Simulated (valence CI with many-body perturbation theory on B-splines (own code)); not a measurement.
Values are calculated unless marked as measured or tabulated.
Sensitivity of CI+MBPT for Es LIX

Method: relativistic CI+MBPT: five valence electrons over a frozen Dirac-Fock core [Kr], a basis of 6 s, 6 p, 5 d, 5 f, 1 g functions for each j, with the one-electron correlation potential Σ1 (screened to all orders), the two-electron term Σ2, the three-electron term Σ3, Breit, model QED; selected single and double excitations, second order for the rest, scaled by the run's own slope (own B-spline code, finite nucleus).

The last digits are not significant, and no measured levels were compared; by estimate large intervals hold to a few tenths of a per cent, small ones and those within an open d or f shell to about a per cent. Only levels of the ground parity were solved; by the run's estimate the other parity begins above the list, which can be wrong where configurations are misplaced.

The reference run has the lowest level (4d3/2^4 4d5/2) J=5/2 and an ionisation energy of 3696.32 eV. Its largest variational space holds 9999 state functions.

Levels are named by their leading jj configuration (3d3/2^4 stands for four electrons in 3d with j = 3/2), which in mixed levels can hold well under half, so a name can repeat and another be missing. Letters in brackets count levels of one name in rising energy.

```
                      Level  Reference (cm⁻¹)  Shift (cm⁻¹)
(4d3/2^3 4d5/2^2) J=5/2 [a]            610886          -450
(4d3/2^3 4d5/2^2) J=7/2 [a]            664335           -39
(4d3/2^3 4d5/2^2) J=3/2 [a]            673153          -124
   (4d3/2^3 4d5/2^2) J=11/2            675279           -11
    (4d3/2^3 4d5/2^2) J=9/2            699594          +251
(4d3/2^3 4d5/2^2) J=5/2 [b]            718225          +275
(4d3/2^3 4d5/2^2) J=7/2 [b]            736590          +477
    (4d3/2^3 4d5/2^2) J=1/2            740624          +397
(4d3/2^3 4d5/2^2) J=3/2 [b]            826619          +610
(4d3/2^2 4d5/2^3) J=5/2 [a]           1268360          -732
(4d3/2^2 4d5/2^3) J=7/2 [a]           1312780          -316
   (4d3/2^2 4d5/2^3) J=11/2           1318860          -330
```

The ionisation energy moves by -0.36 eV.

Problem. Which of these changes was made?
A. scale of Σ2 1 → -1
B. lowest core n in screening and Σ2 2 → 4; highest l in the core sums 6 → 5
C. selection threshold (hartree) 2e-08 → 1e-06

Solution. B. lowest core n in screening and Σ2 2 → 4; highest l in the core sums 6 → 5.

Cost: 4 timed runs behind this took 35 to 66 s of wall time each, on one thread of Arm Neoverse V1. The hosts were shared with other jobs, which can slow a run.
